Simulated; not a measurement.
Two isomers of C3H9ClSi: A = `CC([SiH3])CCl`, B = `C[SiH2]CCCl`.

Program: an electronic-structure code. Geometries: PBE0-D4/def2-TZVP. ΔE: electronic, gas phase. CCSD(T)/CBS is the MP2 limit (def2-TZVPP, def2-QZVPP) plus CCSD(T) − MP2 in def2-TZVPP, frozen cores. DFT in def2-TZVPP. B3LYP here is the variant with VWN-RPA as its local correlation; programs differ in this. One conformer a species, not always the lowest.

Question: Which is lower in electronic energy at CCSD(T)/CBS, and by how much? (An estimate is asked.)

Answer: The calculation gave: B, by 44.1 kJ/mol.

Question: Give E(B) − E(A) in kJ/mol with CCSD/def2-TZVPP, HF/def2-TZVPP, B3LYP, PBE-D4, r2SCAN-D4, ωB97M-V, B3LYP-D4. (An estimate is asked.)

Answer: the program gave: CCSD/def2-TZVPP -43.6, HF/def2-TZVPP -47.9, B3LYP -49.3, PBE-D4 -44.9, r2SCAN-D4 -48.0, ωB97M-V -45.8, B3LYP-D4 -45.2. None reverses the order clearly.

Largest T1 diagnostic: 0.010.

The D4 term adds +4.2 kJ/mol with B3LYP and +2.1 kJ/mol with PBE0; it sums over pairs of atoms, weighted by their polarisabilities, and B3LYP, whose exchange is more repulsive, gets the larger term. In def2-TZVPP, CCSD(T) changes the Hartree–Fock value by +5.6 kJ/mol (the triples alone add +1.2 kJ/mol) and MP2 changes it by +5.3 kJ/mol.

Wall-clock times of runs on species here (14 atoms): PBE-D4/def2-TZVPP single point (2 runs), 3 to 3.2 s each; r2SCAN-D4/def2-TZVPP single point (2 runs), 6 s each; PBE0-D4/def2-TZVP relaxation (2 runs), 22 to 26 s each; CCSD(T)/def2-TZVPP single point (2 runs), 11 min each. They ran on 4 threads of Arm Neoverse V2. The hosts were shared, so the times are rough. The program was a development build.
